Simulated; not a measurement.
Geometry (Å), basis def2-TZVPD:
```xyz
2

Ge     0.00000     0.00000    -1.16137
Br     0.00000     0.00000     1.06183
```

Output of a run of the program:

```
WARN dft: RAYON_NUM_THREADS=1 ignored (pool sized by the plan → 1); use --threads N
Functional definition: CAM-B3LYP
integrals: 0.05 GiB planned
870 factors; their error is unknown
integrals: 0.08 GiB planned
177 factors; integrals over basis functions are off by at most 3.2e-4 eV
mean field: 0.50 GiB planned
mean field evaluation 1: about -126559.8502 eV, gradient 3.4e1 eV
mean field evaluation 2: about -126550.8758 eV, gradient 7.1e1 eV
mean field evaluation 4: about -126563.5063 eV, gradient 2.1e0 eV
mean field evaluation 8: about -126563.5149 eV, gradient 2.0e-1 eV
mean field evaluation 16: about -126563.9302 eV, gradient 3.6e-5 eV
mean field -126563.93020467 eV, -4651.1386469084 hartree, gradient 3.6e-5 eV, S^2 0.000000; 0 other end points of the search recorded, 0 dependent functions left out
the calculation of the forces begins
reference -126563.93029192 eV, -4651.1386501151 hartree; 33, 33 occupied and 78, 78 virtual orbitals, 870 factors
Total energy: -126563.93029192 eV, -4651.1386501151 hartree
Atom 0 at    -0.000000    -0.000000    -1.161375 Å, force    -0.000000     0.000000     0.453258 eV/Å
Atom 1 at     0.000000     0.000000     1.061828 Å, force    -0.000000     0.000000    -0.453258 eV/Å
Dipole moment:     0.000000     0.000000    -0.748130 e Å
```

Task: Write an input that produces this run.

Result: Several could match; the one computed here: 
Input:
```yaml
crystal:
  periodic: [false, false, false]
  atoms:
    - {symbol: Ge, position_ang: [-0.00000000, -0.00000000, -1.16137475]}
    - {symbol: Br, position_ang: [0.00000000, 0.00000000, 1.06182835]}
basis:
  gaussian:
    orbitals: def2-TZVPD
hamiltonian:
  xc: {name: CAM-B3LYP}
total_charge: 1
output: {forces: true}
```
